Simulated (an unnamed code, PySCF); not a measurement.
C$_{3}$H$_{8}$BBr, singlet, at a GFN2-xTB geometry. Base run: CASSCF(6,5)/STO-3G (PySCF).

Input for PySCF:
```python
from pyscf import gto, scf, mcscf
import numpy

mol = gto.M(
    atom='''
B    -0.465448   -0.172531    0.693786
Br    0.553068    0.878983   -0.490335
C    -1.043924    0.518246    1.986730
H    -1.621469   -0.149502    2.622308
H    -1.685412    1.361981    1.726016
H    -0.243334    0.942332    2.595476
C    -0.723311   -1.702373    0.389913
C    -0.130473   -2.261534   -0.906002
H    -1.804661   -1.884740    0.390664
H    -0.347003   -2.294174    1.233248
H     0.952403   -2.151958   -0.913689
H    -0.527944   -1.733542   -1.770858
H    -0.366480   -3.318195   -1.014228
''',
    basis='sto-3g',
    charge=0,
    spin=0,
    verbose=4,
)

mf = scf.RHF(mol)
mf.kernel()
mc = mcscf.CASSCF(mf, 5, 6)
mc.fix_spin_(ss=0.0)
mc.kernel()
occ = numpy.linalg.eigvalsh(mc.fcisolver.make_rdm1(mc.ci, mc.ncas, mc.nelecas))[::-1]
ss = mc.fcisolver.spin_square(mc.ci, mc.ncas, mc.nelecas)[0]
print('natural occupations', occ.round(4), ' <S^2>', round(ss, 4))
```

Programs used: unnamed code, PySCF; a row that names a program was run with it.

Variants of this job, named by their change:

```json
[
 {"change": "base", "ΔE vs base (mEh)": "0.000", "natural occupations": "2.00 1.99 1.98 0.02 0.02", "<S^2> of the state": "0.00"},
 {"change": "conv_tol = 1e-5", "ΔE vs base (mEh)": "0.000", "natural occupations": "2.00 1.99 1.98 0.02 0.02", "<S^2> of the state": "0.00"},
 {"change": "orbitals = fixed (CASCI); correction = SC-NEVPT2", "ΔE vs base (mEh)": "-178.1", "natural occupations": "2.00 1.99 1.99 0.01 0.01", "<S^2> of the state": "0.00"},
 {"change": "code = unnamed", "ΔE vs base (mEh)": "-7.195", "natural occupations": "-", "<S^2> of the state": "-"},
 {"change": "code = unnamed; correction = SC-NEVPT2, all electrons", "ΔE vs base (mEh)": "-183.7", "natural occupations": "-", "<S^2> of the state": "-"},
 {"change": "active space = 6 electrons, 4 orbitals", "ΔE vs base (mEh)": "…", "natural occupations": "…", "<S^2> of the state": "0.00"},
 {"change": "active space = 8 electrons, 6 orbitals", "ΔE vs base (mEh)": "-0.521", "natural occupations": "2.00 2.00 1.99 1.98 0.02 0.02", "<S^2> of the state": "0.00"},
 {"change": "fix_spin_ = off", "ΔE vs base (mEh)": "0.000", "natural occupations": "2.00 1.99 1.98 0.02 0.02", "<S^2> of the state": "0.00"},
 {"change": "solver = newton", "ΔE vs base (mEh)": "…", "natural occupations": "…", "<S^2> of the state": "0.00"},
 {"change": "orbitals = fixed (CASCI)", "ΔE vs base (mEh)": "…", "natural occupations": "2.00 1.99 1.99 0.01 0.01", "<S^2> of the state": "0.00"},
 {"change": "active space = 8 electrons, 9 orbitals", "ΔE vs base (mEh)": "-42.258", "natural occupations": "1.98 1.98 1.98 1.98 0.02 0.02 0.02 0.01 0.00", "<S^2> of the state": "0.00"}
]
```

Q: Complete the blanks.

A: 
- active space = 6 electrons, 4 orbitals, ΔE vs base (mEh): 12.866
- active space = 6 electrons, 4 orbitals, natural occupations: 2.00 2.00 1.99 0.01
- solver = newton, ΔE vs base (mEh): 2.426
- solver = newton, natural occupations: 2.00 1.99 1.98 0.02 0.01
- orbitals = fixed (CASCI), ΔE vs base (mEh): 14.389

Active orbitals are taken around the Fermi level unless the row says otherwise; CASSCF can end in different local minima, and two programs can end on different orbitals. State-averaged rows give the lowest state.
